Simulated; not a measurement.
CH5BClFOSi can be A, `FCO[SiH2]BCl`, or B, `OB([SiH3])C(F)Cl`.

Program: an electronic-structure code. Geometries: PBE0-D4/def2-TZVP. ΔE: electronic, gas phase. CBS: MP2 limit from def2 TZ/QZ plus the TZ coupled-cluster correction, frozen cores. DFT in def2-TZVPP. B3LYP here is the variant with VWN-RPA as its local correlation; programs differ in this. One conformer a species, not always the lowest.

A:

```xyz
11

F    -0.375    1.441    1.351
C     0.701    0.616    1.628
O     1.179    0.052    0.478
Si    0.220   -0.854   -0.542
B    -0.988    0.247   -1.719
Cl   -2.200   -0.602   -2.638
H     1.483    1.235    2.073
H     0.336   -0.140    2.336
H    -0.591   -1.799    0.281
H     1.173   -1.625   -1.383
H    -0.937    1.429   -1.866
```

B:

```xyz
11

O     0.832   -1.049    1.306
B     0.172   -0.325    0.381
Si    0.542    1.662    0.202
C    -0.891   -1.038   -0.570
F    -1.801   -0.176   -1.105
Cl    0.124   -1.716   -1.885
H     0.613   -1.987    1.332
H    -0.588    2.418    0.811
H     0.642    2.056   -1.228
H     1.796    2.042    0.905
H    -1.441   -1.885   -0.149
```

Which is lower in electronic energy at CCSD(T)/CBS, and by how much? (Best estimate.)

The program gave: A, by 11.2 kcal/mol.

Give E(B) − E(A) in kcal/mol with HF/def2-TZVPP, CCSD(T)/def2-TZVPP, CCSD/def2-TZVPP, ωB97M-V, MP2/def2-TZVPP, B3LYP-D4, B3LYP. (Best estimate.)

The program gave: HF/def2-TZVPP 17.9, CCSD(T)/def2-TZVPP 11.2, CCSD/def2-TZVPP 12.3, ωB97M-V 10.3, MP2/def2-TZVPP 11.9, B3LYP-D4 10.3, B3LYP 11.0. None reverses the order clearly.

Largest T1 diagnostic: 0.013.

In def2-TZVPP, CCSD(T) changes the Hartree–Fock value by −6.7 kcal/mol (the triples alone add −1.1 kcal/mol) and MP2 changes it by −6.0 kcal/mol. The D4 term adds −0.7 kcal/mol with B3LYP and −0.4 kcal/mol with PBE0; it sums over pairs of atoms, weighted by their polarisabilities, and B3LYP, whose exchange is more repulsive, gets the larger term.

Wall times of runs on species here (11 atoms): PBE0-D4/def2-TZVPP single point (2 runs), 3.8 to 4.1 s each; B3LYP-D4/def2-TZVPP single point (2 runs), 5.5 to 6 s each; wB97M-V/def2-TZVPP single point (2 runs), 12 to 13 s each; PBE0-D4/def2-TZVP relaxation (2 runs), 48 s to 4.4 min each; CCSD(T)/def2-TZVPP single point (2 runs), 3.1 to 4.5 min each. They ran on 4 threads of Arm Neoverse V2 or Intel Xeon Platinum 8259CL. The hosts were shared, so the times are rough. The program was a development build.
